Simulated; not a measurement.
`N/C=N/BF` + BH₃ → `B/C=N\BF` + NH₃  (formal exchange of groups at a C–N bond)

Gas-phase electronic energies from the program, PBE0-D4/def2-TZVP geometries. CCSD(T)/CBS adds triple-zeta CCSD(T) − MP2 to the extrapolated MP2 energy (def2 sets, frozen cores). This one scheme is used for every species. Double bonds are as drawn, so ΔE can hold a change between cis and trans. DFT in def2-TZVPP. HSE06 is defined as in plane-wave codes. One conformer a species, not always the lowest. Close contacts that the SMILES don't draw, and that count in the energies: N···B 1.97 Å in `B/C=N\BF`.

Is it downhill or uphill in electronic energy at CCSD(T)/CBS, and by how much? (Estimate.)

The calculation gave: Nearly level: ΔE = +0.4 kcal/mol.

What do these levels give: LDA (SPW92), B97M-V, r2SCANh-D4, HSE06, HF/def2-QZVPP, MP2/def2-QZVPP? (An estimate is asked.)

The calculation gave: LDA (SPW92) -1.4, B97M-V 2.6, r2SCANh-D4 2.2, HSE06 2.2, HF/def2-QZVPP 13.5, MP2/def2-QZVPP 0.6 kcal/mol.

What do rigid-rotor, harmonic-oscillator terms from PBE0-D4/def2-TZVP frequencies (298.15 K, 1 bar) make of the CCSD(T)/CBS value? (An estimate is asked.)

The calculation gave: ΔZPE = +0.7 kcal/mol, ΔH = +1.3 kcal/mol, ΔS = 13 J/(mol·K), ΔG = +0.4 kcal/mol.

Largest T1 diagnostic among the species: 0.016.

In def2-TZVPP, CCSD(T) changes the Hartree–Fock value by −12.6 kcal/mol (the triples alone add −1.5 kcal/mol) and MP2 changes it by −12.6 kcal/mol. From r2SCAN to r2SCAN0 (25 % exact exchange), in def2-TZVPP and without D4, ΔE moves by +1.8 kcal/mol.

Wall-clock times of runs on species here (4 to 9 atoms): PBE0-D4/def2-TZVPP single point (4 runs), 0.45 to 3.8 s each; B97M-V/def2-TZVPP single point (4 runs), 1.1 to 11 s each; MP2/def2-QZVPP single point (2 runs), 20 to 31 s each; PBE0-D4/def2-TZVP vibrational analysis (4 runs), 3.5 s to 2.6 min each. They ran on 2 threads of various AMD EPYC and Arm Neoverse processors (where recorded). Some hosts were shared, so the times are rough. The program was a development build.
